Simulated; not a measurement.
Several starts with the same atoms were relaxed. GeH3O4, drawn as [O][Ge]([OH])([OH])[OH]. Multiplicity 2 throughout.

Atoms are numbered as in this geometry, which each start damages in one way:

```xyz
8

O     -1.6531     0.8045     0.2004
Ge    -0.1364     0.1346     0.2139
O     -0.5776    -0.8507    -1.2074
O      1.2255     1.0855    -0.2095
O      0.3048    -0.8673     1.5158
H     -1.5018    -1.0947    -1.2926
H      1.0948     1.7227    -0.9108
H      1.2437    -0.9346     1.6901
```
Charge 0, spin multiplicity 2.

Method: B3LYP (VWN5)/def2-TZVP, unrestricted as run.

|  | start | first stationary point | final structure | point group | ΔE (kcal/mol) |
|---|---|---|---|---|---|
| A | all coordinates scaled by 0.88 | minimum | same bonds | C1 | 0.0 |
| B | bond Ge2-O3 stretched by 0.5 A | minimum | same bonds | C1 | 0.0 |
| C | bond O5-H8 stretched by 0.9 A | minimum | same bonds | C1 | 0.0 |

ΔE is the electronic energy of the final structure above the lowest one found. Bonds are judged by distance (1.2 times the sum of covalent radii, 1.32 for bridging hydrogen, 1.5 where pieces are held stiffly; atoms across a flat four-ring of two O, N, S or halogen bridges, and doubly bridged s-block atoms, are not joined). A few starts can't show that the lowest structure is among them.
